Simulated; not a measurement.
Results of a calculation; reference values are marked as such.
Cm65+, 31 electrons, occupied as [Ar] 3d10 4s2 4p1 (the NIST ground configuration). Code: a radial shooting solver on a logarithmic mesh with Libxc functionals. Model: Dirac Kohn-Sham, exchange-only PBE, spin-unpolarised, spherical densities, finite nucleus; open shells fill j = l - 1/2 first; Fermi nuclear charge, rms radius 5.8153 fm.

Normalised radial functions P(r) = r R(r) (large component), r in bohr:

r            3p1/2    3p3/2    4p1/2
0.0005213   0.0735   0.0042   0.0440
0.0006627   0.0905   0.0066   0.0543
0.0008358   0.1108   0.0101   0.0664
0.001063    0.1369   0.0157   0.0821
0.00134     0.1686   0.0239   0.1011
0.001703    0.2102   0.0368   0.1260
0.002165    0.2635   0.0565   0.1579
0.002731    0.3296   0.0848   0.1975
0.003472    0.4173   0.1282   0.2499
0.004413    0.5299   0.1918   0.3171
0.005566    0.6673   0.2798   0.3989
0.007075    0.8433   0.4069   0.5031
0.008923    1.0467   0.5727   0.6228
0.01134     1.2845   0.7940   0.7610
0.01442     1.5288   1.0622   0.8992
0.01819     1.7297   1.3450   1.0055
0.02312     1.8297   1.6108   1.0411
0.02939     1.7199   1.7580   0.9373
0.03706     1.3118   1.6670   0.6426
0.04712     0.5121   1.2039   0.1091
0.05942    -0.5788   0.3433  -0.5643
0.07554    -1.8093  -0.8692  -1.2103
0.09603    -2.7530  -2.0789  -1.4539
0.1211     -3.0309  -2.8047  -1.0008
0.154      -2.5600  -2.7739   0.1779
0.1942     -1.6580  -2.0677   1.5090
0.2468     -0.7654  -1.1087   2.2818
0.3138     -0.2371  -0.4050   2.0152
0.3957     -0.0477  -0.0978   1.1578
0.503      -0.0049  -0.0126   0.4007
0.6395     -0.0002  -0.0008   0.0768
0.8064     0.0000  0.0000   0.0078

3p1/2: eigenvalue -9776.9 eV, 1 radial node at r = 0.0529 bohr, <r> = 0.127 bohr, 90 % of the charge inside 0.192 bohr. 3p3/2: eigenvalue -8619.2 eV, 1 radial node at r = 0.0639 bohr, <r> = 0.145 bohr, 90 % of the charge inside 0.216 bohr. 4p1/2: eigenvalue -4852.7 eV, 2 radial nodes at r = 0.0490, 0.149 bohr, <r> = 0.262 bohr, 90 % of the charge inside 0.376 bohr.

The run behind this took 0.07 s of wall time on one thread (processor not recorded).
